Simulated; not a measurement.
**Pulling the pair apart**

The pair of N$_{2}$ (SMILES N#N, atoms 1–2) and C$_{6}$H$_{6}$ (SMILES c1ccccc1, atoms 3–14), both closed shells, in one local arrangement (a lower one may exist), relaxed at PBE0-D4/def2-TZVP:

| atom | x (Å) | y (Å) | z (Å) |
| --- | --- | --- | --- |
| N1 | -0.8344 | -0.0984 | -2.8597 |
| N2 | 0.2466 | -0.1837 | -2.9659 |
| C3 | -1.3015 | 0.3160 | 0.6100 |
| C4 | -0.3796 | 1.3430 | 0.4675 |
| C5 | 0.9708 | 1.0506 | 0.3427 |
| C6 | 1.3995 | -0.2690 | 0.3611 |
| C7 | 0.4779 | -1.2959 | 0.5066 |
| C8 | -0.8726 | -1.0035 | 0.6306 |
| H9 | -2.3571 | 0.5442 | 0.7039 |
| H10 | -0.7149 | 2.3739 | 0.4515 |
| H11 | 1.6911 | 1.8527 | 0.2287 |
| H12 | 2.4544 | -0.4975 | 0.2605 |
| H13 | 0.8131 | -2.3268 | 0.5209 |
| H14 | -1.5933 | -1.8058 | 0.7416 |

C$_{6}$H$_{6}$ is shifted rigidly along the line between the mean atom positions of the two fragments (negative: closer). Counterpoise interaction energies in kJ/mol. Computed with an electronic-structure code (basis: def2-TZVPPD); correlated methods freeze the cores. B3LYP uses VWN-RPA correlation.

| shift (Å) | B3LYP-D4 | r2SCAN-D4 | MP2 |
| --- | --- | --- | --- |
| -0.35 | -2.6 | -3.9 | -6.7 |
| 0.00 | -5.3 | -6.4 | -8.1 |
| 0.18 | -4.7 | -6.0 | -7.4 |
| 0.88 | -1.2 | -3.1 | -3.7 |
| 3.52 | 1.5 | 0.1 | -0.3 |

At the largest shift the D4 term itself is slightly repulsive (B3LYP-D4 +16.8 meV, r2SCAN-D4 +1.5 meV): a quirk of that model, not of the functional.

Problem. What does CCSD(T) give at these shifts? (Judge from chemistry; the value comes from the calculation.)

Solution. The calculation gives: -1.8, -5.3, -5.2, -2.9, -0.2 kJ/mol. For zero shift, CCSD(T) at an estimated basis limit (MP2 extrapolated from triple and quadruple zeta, plus CCSD(T) − MP2 in triple zeta) gives -6.1 kJ/mol. These are counterpoise interaction energies, counted from the two frozen fragments.

T1 diagnostic: at most 0.011. The restricted Hartree–Fock reference is unstable towards an unrestricted one here.

For scale, one of the runs: CCSD(T)/def2-TZVPPD, 398 basis functions, launched by `dft run in.yaml --threads 2 --pin off --events-out ev --progress --plain --max-ram 22528MiB --backend cuda --devices 0, --max-vram 18GiB`. Hardware: 2 CPU threads of an AMD EPYC 7R13 and a share of one NVIDIA H100, shared host. Wall time 21 s; peak host memory 0.99 GiB.
